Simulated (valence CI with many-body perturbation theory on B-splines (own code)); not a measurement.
Results of a calculation; reference values are marked as such.
## Sg³²⁺: magnetic and hyperfine properties of the levels

Level of theory: valence CI with perturbative core correlation (CI+MBPT): six valence electrons over a frozen Dirac-Fock core [Xe] 4f14, a basis of 7 s, 7 p, 8 d, 6 f, 4 g, 1 h functions for each j, with the one-electron correlation potential Σ1, the two-electron term Σ2, the three-electron term Σ3, Breit, model QED; selected CI, second order for the rest, scaled by the run's own slope (own B-spline code, finite nucleus).

No measured spectrum was set against this ion. As an estimate, large intervals hold to a few tenths of a per cent, small ones and those within an open d or f shell to about a per cent. Not all symmetries were solved, so the list stops early. Among the levels kept, up to 460 cm⁻¹ of a level comes from second order outside the variational space, and about a tenth of that is noise between levels of different J, which matters for small intervals. Only levels of the ground parity were solved; by the run's estimate the other parity begins above the list, which can be wrong where configurations are misplaced.

A/g_I is the dipole constant over the nuclear g factor μ/I (μ in nuclear magnetons, uniformly magnetised nucleus), B/Q the quadrupole constant per barn. Both hold the static response of the core; the bare values leave it out. Large factors of s and p1/2 electrons are usually good to 5 to 10 %; those of open d and f shells near neutrality can be off by tens of per cent, and small factors of p3/2, d and f electrons come from cancelling terms and can be off by a factor of two or in sign, in half-filled shells by more. B is blank for J = 1/2, where it vanishes, and for nearly pure S terms. Energies count from the lowest level. Levels with J = 0 are left out.

Levels are named by their leading jj configuration (3d3/2^4 stands for four electrons in 3d with j = 3/2), which in mixed levels can hold well under half, so a name can repeat and another be missing.

| Level | E (cm⁻¹) | g | A/g_I (MHz) | A/g_I bare | B/Q (MHz/b) | B/Q bare |
| --- | --- | --- | --- | --- | --- | --- |
| (5d3/2^4 5d5/2^2) J=4 | 0.0 | 1.233 | 6690 | 9430 | 18900 | 16900 |
| (5d3/2^4 5d5/2^2) J=2 | 16808 | 1.249 | 6360 | 9320 | -11800 | -10500 |
| (5d3/2^3 5d5/2^3) J=3 | 199670 | 1.337 | 1870 | 5320 | -1620 | -1720 |
| (5d3/2^3 5d5/2^3) J=4 | 202950 | 1.190 | 7650 | 9810 | 19500 | 18100 |
| (5d3/2^3 5d5/2^3) J=1 | 210600 | 1.244 | 7140 | 10300 | -6280 | -5370 |
| (5d3/2^3 5d5/2^3) J=5 | 222960 | 1.134 | 10500 | 12300 | 11400 | 10700 |

The run behind this took 37 min on one thread of Intel Xeon at 2.3 GHz. The host was shared with other jobs.
